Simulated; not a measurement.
Values are calculated unless marked as measured or tabulated.
Po+, 83 electrons, occupied as [Xe] 4f14 5d8 6s2 6p5 (not the ground configuration).

Level of theory: Dirac Kohn-Sham, PBEsol, spin-unpolarised, spherical densities, point nucleus; open shells fill j = l - 1/2 first (a radial shooting solver on a logarithmic mesh with Libxc functionals).

Energy parts (eV):
part                       energy
total                  -605163.97
kinetic                 711306.57
electron-nucleus      -1535909.73
Hartree                 230330.78
exchange-correlation    -10891.59

Orbitals (lengths in bohr, moments of r in powers of bohr; <r^-3> diverges for s and p1/2):
orbital  occ.  eigenvalue (eV)  <r^-3>  small-component weight
1s1/2       2        -93104.31       -                1.03e-01
2s1/2       2        -16806.05       -                2.39e-02
2p1/2       2        -16153.84       -                2.40e-02
2p3/2       4        -13698.17   25460                2.10e-02
3s1/2       2        -4094.230       -                8.09e-03
3p1/2       2        -3799.657       -                8.04e-03
3p3/2       4        -3247.926    6073                7.15e-03
3d3/2       4        -2767.630    1070                7.04e-03
3d5/2       6        -2651.119   863.4                6.80e-03
4s1/2       2        -967.9698       -                2.82e-03
4p1/2       2        -839.4202       -                2.72e-03
4p3/2       4        -702.4042    1516                2.38e-03
4d3/2       4        -493.9250   244.2                2.17e-03
4d5/2       6        -468.3591   192.4                2.09e-03
4f5/2       6        -197.0646   43.59                1.73e-03
4f7/2       8        -191.0757   41.22                1.70e-03
5s1/2       2        -191.4112       -                8.01e-04
5p1/2       2        -145.8098       -                7.15e-04
5p3/2       4        -117.9741   305.6                6.08e-04
5d3/2       4         -52.8485   36.37                4.31e-04
5d5/2       4         -49.1166   28.18                4.07e-04
6s1/2       2         -29.0092       -                1.61e-04
6p1/2       2         -18.0232       -                1.16e-04
6p3/2       3         -14.4933   37.43                9.21e-05

The highest occupied level is 6p3/2 at -14.493 eV. The density falls to 0.001 e/bohr^3 at r = 4.33 bohr.

The run behind this took 0.25 s (wall time) on one thread of Arm Neoverse N1. The host was shared, so the time is rough.
